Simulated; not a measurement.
Ionisation ladder of lawrencium, from Lr to Lr21+. Each ion is in the ground configuration listed by NIST, and IE = E(next ion) - E(this ion). Calculated with a radial shooting solver on a logarithmic mesh with Libxc functionals: scalar-relativistic Kohn-Sham, BLYP, spin-polarised, spherical densities, finite nucleus; open shells are filled with parallel spins first (spin-orbit coupling, left out, can overturn this in heavy ions); Fermi nuclear charge, rms radius 5.95 fm (estimated from 0.836 A^(1/3) + 0.57 fm).

species	configuration	E (hartree)	IE, Delta-SCF (eV)	-e(HOMO) (eV)	HOMO	<r> HOMO (bohr)	IE, NIST (eV)	kind	error (eV)
Lr	[Rn] 5f14 7s2 7p1	-37493.4185	3.848	1.883	7p up	5.22	4.96	exp.	-1.112
Lr+	[Rn] 5f14 7s2	-37493.2771	14.679	11.420	7s	3.18	14.54	theory	+0.139
Lr2+	[Rn] 5f14 7s1	-37492.7377	22.195	18.655	7s up	2.98	21.80	theory	+0.395
Lr3+	[Rn] 5f14	-37491.9220	45.912	37.366	5f	0.983	43.6	semi-emp.	+2.312
Lr4+	[Rn] 5f13	-37490.2348	63.762	54.579	5f down	0.953	56	theory	+7.762
Lr5+	[Rn] 5f12	-37487.8916	82.773	73.038	5f down	0.928	80	theory	+2.773
Lr6+	[Rn] 5f11	-37484.8497	102.81	92.585	5f down	0.905	96	theory	+6.8
Lr7+	[Rn] 5f10	-37481.0715	123.78	113.11	5f down	0.885	121	theory	+2.8
Lr8+	[Rn] 5f9	-37476.5227	145.60	134.52	5f down	0.867	143	theory	+2.6
Lr9+	[Rn] 5f8	-37471.1720	168.21	156.42	6p down	1.29	165	theory	+3.2
Lr10+	[Rn] 5f7	-37464.9905	197.54	175.53	6p down	1.26	197	theory	+0.5
Lr11+	[Rn] 5f6	-37457.7310	222.06	195.70	6p down	1.24	216	theory	+6.1
Lr12+	[Rn] 5f5	-37449.5704	247.26	216.42	6p down	1.21	244	theory	+3.3
Lr13+	[Rn] 5f4	-37440.4839	171.66	237.65	6p down	1.19	269	theory	-97.3
Lr14+	[Hg] 5f8 6p1	-37434.1754	258.57	249.59	6p up	1.20	290	theory	-31.4
Lr15+	[Hg] 5f8	-37424.6732	291.42	278.51	5f down	0.807	322	theory	-30.6
Lr16+	[Hg] 5f7	-37413.9636	324.60	311.14	5f up	0.792	344	theory	-19.4
Lr17+	[Hg] 5f6	-37402.0349	352.04	338.29	5f up	0.780	374	theory	-22.0
Lr18+	[Hg] 5f5	-37389.0978	380.06	366.03	5f up	0.768	403	theory	-22.9
Lr19+	[Hg] 5f4	-37375.1308	408.65	394.35	5f up	0.757	431	theory	-22.4
Lr20+	[Hg] 5f3	-37360.1132	437.78	423.23	5f up	0.747	459	theory	-21.2
Lr21+	[Hg] 5f2	-37344.0250	467.44	452.63	5f up	0.737	487	theory	-19.6

Reference values: NIST Atomic Spectra Database (exp. = measured, semi-emp. = semi-empirical, theory = theoretical value adopted there). The ionisation energy per charge of the ion left behind rises most, in proportion, at Lr+ ([Rn] 5f14 7s2), from 3.848 to 7.340 eV. Open shells are spherical and high-spin; term and fine-structure splittings are not resolved. Spin-orbit splitting is averaged out at the scalar-relativistic level. Where the value falls from one ion to the next, the NIST configurations are not the lowest of this model.

Cost: 23 timed runs behind this needed 0.29 to 0.37 s of wall time each (median 0.32 s), on one thread (processor not recorded).
